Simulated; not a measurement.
The numbers below are computed, except where a source is named.
The antimony ion Sb2+, configuration [Kr] 4d10 5s2 5p1.

Level of theory: scalar-relativistic Kohn-Sham, HCTH/407, spin-unpolarised, spherical densities, finite nucleus; Fermi nuclear charge, rms radius 4.6802 fm (a radial shooting solver on a logarithmic mesh with Libxc functionals).

Energy parts (hartree):
| part | energy |
|---|---|
| total | -6484.46551 |
| kinetic | 6780.87495 |
| electron-nucleus | -15648.12126 |
| Hartree | 2556.67652 |
| exchange-correlation | -173.89572 |

Orbitals (lengths in bohr, moments of r in powers of bohr; <r^-3> diverges for s and p1/2; r(max) is where P^2 peaks):
| orbital | occ. | eigenvalue (hartree) | <r^-3> | r(max) |
|---|---|---|---|---|
| 1s | 2 | -1114.005 | - | 0.01836 |
| 2s | 2 | -170.3489 | - | 0.1037 |
| 2p | 6 | -153.1052 | 5037 | 0.08304 |
| 3s | 2 | -34.00474 | - | 0.2999 |
| 3p | 6 | -28.37455 | 945.3 | 0.2933 |
| 3d | 10 | -19.77584 | 130.4 | 0.2438 |
| 4s | 2 | -6.18931 | - | 0.7223 |
| 4p | 6 | -4.46156 | 175.3 | 0.7615 |
| 4d | 10 | -1.94332 | 17.27 | 0.8436 |
| 5s | 2 | -1.08548 | - | 1.836 |
| 5p | 1 | -0.74094 | 17.88 | 2.156 |
| 5d | 0 | -0.35566 | 0.9927 | 3.393 |
| 6s | 0 | -0.36935 | - | 4.376 |

The highest occupied level is 5p at -20.162 eV. For comparison, the ionisation energy in NIST's Atomic Spectra Database is 25.324 eV (measured). In exact Kohn-Sham theory the highest level is minus the ionisation energy, but local and semilocal functionals leave it too shallow, through self-interaction and a potential that decays too fast; potentials with the right tail come closer. Summed over all electrons, <r^2> = 37.63 bohr^2, which gives a Langevin (diamagnetic) susceptibility term of -29.8 x 10^-6 cm^3/mol.

Beside tabulated values, note that spin-unpolarised runs miss the spin-polarisation part of the exchange energy of open shells.

Run time: the run behind this needed 0.14 s (wall time) on one thread of Arm Neoverse V2. The host was shared with other jobs, which can slow a run.
